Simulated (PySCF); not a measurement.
Al(Cl)2(OH)(MeCN) (C₂H₄AlCl₂NO), SMILES CC#N.[OH][Al]([Cl])[Cl] (of its parts, which are bonded in the computed structure), neutral, multiplicity 1.

The structure is a stationary point at PBE-D3(BJ)/def2-SVP. The values are those of a single conformer.

Vertical ionisation energy (IE) and electron affinity (EA) in eV. Rows of orbital energies are one-electron estimates. Where ΔSCF, EOM or ADC give a negative EA the extra electron is unbound and the value depends on the basis.

```json
[
 {"level": "−ε(HOMO), −ε(LUMO), B3LYP/def2-TZVP (PySCF)", "IE": "(withheld)", "EA": "(withheld)"},
 {"level": "−ε(HOMO), −ε(LUMO), PBE/def2-TZVP (PySCF)", "IE": "6.34", "EA": "2.46"}
]
```

Problem. Some entries are withheld; supply them. (The exact figures need the calculation; the answer reports its results.)

Solution. 
- −ε(HOMO), −ε(LUMO), B3LYP/def2-TZVP (PySCF), IE: 7.58
- −ε(HOMO), −ε(LUMO), B3LYP/def2-TZVP (PySCF), EA: 1.66
